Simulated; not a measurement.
Values are calculated unless marked as measured or tabulated.
The nobelium ion No14+, 88 electrons, occupied as [Hg] 5f7 6p1. Level of theory: Dirac Kohn-Sham, BLYP, spin-unpolarised, spherical densities, finite nucleus; open shells fill j = l - 1/2 first; Fermi nuclear charge, rms radius 5.9 fm (estimated from 0.836 A^(1/3) + 0.57 fm) (a radial shooting solver on a logarithmic mesh with Libxc functionals).

Spin-orbit splittings of the eigenvalues, e(l+1/2) - e(l-1/2), with zeta = 2 splitting/(2l+1) and mean radii in bohr:

| shell | occ. | splitting (eV) | zeta (eV) | <r> j=l-1/2 | <r> j=l+1/2 |
|---|---|---|---|---|---|
| 2p | 6 | 6487 | 4325 | 0.03804 | 0.04974 |
| 3p | 6 | 1535 | 1023 | 0.1168 | 0.1377 |
| 3d | 10 | 290.1 | 116.0 | 0.1180 | 0.1240 |
| 4p | 6 | 421.0 | 280.6 | 0.2664 | 0.3058 |
| 4d | 10 | 73.90 | 29.56 | 0.2988 | 0.3099 |
| 4f | 14 | 20.82 | 5.947 | 0.2914 | 0.2967 |
| 5p | 6 | 113.6 | 75.70 | 0.5565 | 0.6340 |
| 5d | 10 | 17.43 | 6.974 | 0.6795 | 0.7029 |
| 5f | 7 | 3.516 | 1.004 | 0.8240 | 0.8366 |
| 6p | 1 | 30.20 | 20.13 | 1.121 | 1.255 |
| 6d | 0 | 4.534 | 1.814 | 1.410 | 1.446 |

The calculation behind this took 0.2 s of wall time on one thread (processor not recorded).
